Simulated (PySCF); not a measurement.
Ions at one geometry of La(CH3)3

PySCF 2.14.0, RKS PBE0, La def2-SVP with ECP46, C def2-SVP, H def2-SVP; non-relativistic Hamiltonian with scalar-relativistic core potentials where named; density fitting; no spin-orbit coupling; singlets restricted, open shells unrestricted. The geometry is relaxed for charge 0, singlet, vacuum (a saddle point, kept by symmetry):

```xyz
13

La    0.0000    0.0000    0.0000
C     2.5191   -0.0272    0.0000
H     2.9283    0.5125   -0.8800
H     2.9283    0.5125    0.8800
H     2.9976   -1.0259    0.0000
C    -1.2361    2.1952    0.0000
H    -1.9080    2.2797   -0.8800
H    -1.9080    2.2797    0.8800
H    -0.6103    3.1090    0.0000
C    -1.2831   -2.1681    0.0000
H    -1.0203   -2.7922   -0.8800
H    -1.0203   -2.7922    0.8800
H    -2.3873   -2.0831    0.0000
```

Energies count from the relaxed state; an electron taken off or put on is at rest in vacuum. Charges and spins are Mulliken's.

```json
{"state": "charge 0, singlet, vacuum", "energy (eV)": "0.00", "spin squared": "0.00", "charge on La1 (e)": "1.23", "spin on La1 (e)": "0.00", "dipole about the centre of mass (D)": "0.00"}
{"state": "charge -1, doublet, vacuum", "energy (eV)": "-0.51", "spin squared": "0.75", "charge on La1 (e)": "0.49", "spin on La1 (e)": "1.02", "dipole about the centre of mass (D)": "0.00"}
```

Question: What does the state charge +1, doublet, vacuum give?

Answer: energy (eV) 7.63, spin squared 0.77, charge on La1 (e) 1.33, spin on La1 (e) 0.10, dipole about the centre of mass (D) 1.63.

With an electron taken off (doublet) the charges change, summed by element, by La +0.09 e, C +0.22 e, H +0.68 e. The vertical ionisation energy is 7.63 eV, against −ε(HOMO) = 5.82 eV of the relaxed state. The level lies 1.8 eV too high, as is usual for semilocal functionals and global hybrids, which keep a self-interaction error.

With an electron put on (doublet) the charges change, summed by element, by La -0.74 e, C +0.09 e, H -0.35 e. The vertical electron affinity is 0.51 eV, against −ε(LUMO) = 1.76 eV of the relaxed state. The basis has no diffuse functions, which an added electron needs. The added electron's level lies above zero.

Open shells may have lower solutions than those found.

Cost: 4 timed runs behind this (inputs of 13 atoms) needed 23 s to 4.4 min of wall time each, on 2 threads of Intel Xeon at 2.5 GHz (Skylake/Cascade Lake). The hosts were shared with other jobs.
